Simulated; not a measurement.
Input (HF/def2-TZVP):

Input:
```yaml
crystal:
  periodic: [false, false, false]
  atoms:
    - {symbol: Hg, position_ang: [-0.00000000, -0.00000000, -0.02218255]}
    - {symbol: H, position_ang: [0.00000000, 0.00000000, 1.77460415]}
basis:
  gaussian:
    orbitals: def2-TZVP
hamiltonian:
  xc: {name: HF}
magnetization: {spin_polarized: true, initial_magnetization: 1}
relax: {f_tol: 0.003, max_steps: 100}
```

End of the output:

```
mean field -4164.97966391 eV, -153.0601795241 hartree, gradient 2.7e-5 eV, S^2 0.789572; 0 other end points of the search recorded, 0 dependent functions left out
the calculation of the forces begins
reference -4164.97966391 eV, -153.0601795241 hartree; 11, 10 occupied and 38, 39 virtual orbitals, 463 factors
relax step   3: F+E_penalty+E_count = -4164.97966391 eV  Δ(F+E_penalty+E_count) = -2.594e-6 eV  max|allowed force component| = 1.278e-4 eV/Å  Δτ_max = 0.0005 Å  (35 SCF iters, accepted)
integrals: 0.01 GiB planned
463 factors; integrals over basis functions are off by at most 4.0e-4 eV
mean field: 0.09 GiB planned
mean field evaluation 32: about -4164.9797 eV, gradient 2.7e-5 eV
mean field -4164.97966391 eV, -153.0601795241 hartree, gradient 2.7e-5 eV, S^2 0.789572; 1 other end points of the search recorded, 0 dependent functions left out
the calculation of the forces begins
reference -4164.97966391 eV, -153.0601795241 hartree; 11, 10 occupied and 38, 39 virtual orbitals, 463 factors
Total energy: -4164.97966391 eV, -153.0601795241 hartree
Atom 0 at    -0.000000    -0.000000    -0.010673 Å, force    -0.000000    -0.000000     0.000128 eV/Å
Atom 1 at     0.000000     0.000000     1.763094 Å, force     0.000000    -0.000000    -0.000128 eV/Å
Dipole moment:    -0.000000     0.000000    -0.103194 e Å
```
